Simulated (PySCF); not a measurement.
Numbering as in the mapped SMILES `[NH2:1][c:2]1[cH:3][cH:4][cH:5][n:6][cH:7]1` (H(Xn): hydrogen on atom n).

Computed data (PySCF): NMR shieldings at PBE0/pcSseg-1/GIAO, coordinates at the GFN2-xTB level. Isolated molecule, no relativistic terms, one computed conformer, fast rotation and ring inversion assumed for equivalent nuclei.

Chemical shifts δ = σref − σ; TMS for $^{13}$C, $^{1}$H; $^{15}$N vs NH3, all at this level.

```
atoms   nucleus  count  δ (ppm)
   N6  $^{15}$N      1        ?
H(C4)   $^{1}$H      1     7.18
   C7  $^{13}$C      1        ?
H(C3)   $^{1}$H      1     6.94
   C3  $^{13}$C      1    122.8
   N1  $^{15}$N      1     69.9
H(C5)   $^{1}$H      1     8.24
   C2  $^{13}$C      1    147.0
   C5  $^{13}$C      1        ?
H(N1)   $^{1}$H      2     3.36
   C4  $^{13}$C      1        ?
H(C7)   $^{1}$H      1     8.29
```

Question: Complete the table.

Answer: 
- C5: 144.1 ppm, aromatic CH next to a ring nitrogen; the adjacent pyridine-type nitrogen withdraws density from it
- C7: 139.6 ppm, aromatic CH next to a ring nitrogen
- C4: 128.5 ppm, aromatic CH; the aromatic region
- N6: 363.8 ppm, pyridine-type ring nitrogen

OH and NH positions are those of a molecule without intermolecular hydrogen bonds; in solution they move with solvent, concentration and temperature, and exchange usually removes their couplings. Shifts are as computed. Against solution values, carbons near 30 ppm lie about +3 ppm off and those near 130 ppm about +5 ppm. Of 246 compounds with measured shifts, 49 miss one by over three times the rms of a fit or turn the order of signals round; such compounds aren't used in these exercises. Experimental scales use liquid or dissolved standards, which lie at an offset from isolated NH3 (liquid NH3: subtract about 20 ppm). Unscaled 15N shifts of sp2 nitrogen come out 20 to 40 ppm too high even then.

Cost: the PBE0/pcSseg-1 NMR shielding run behind this (13 atoms in its input) took 15 s of wall time on one thread (processor not recorded).
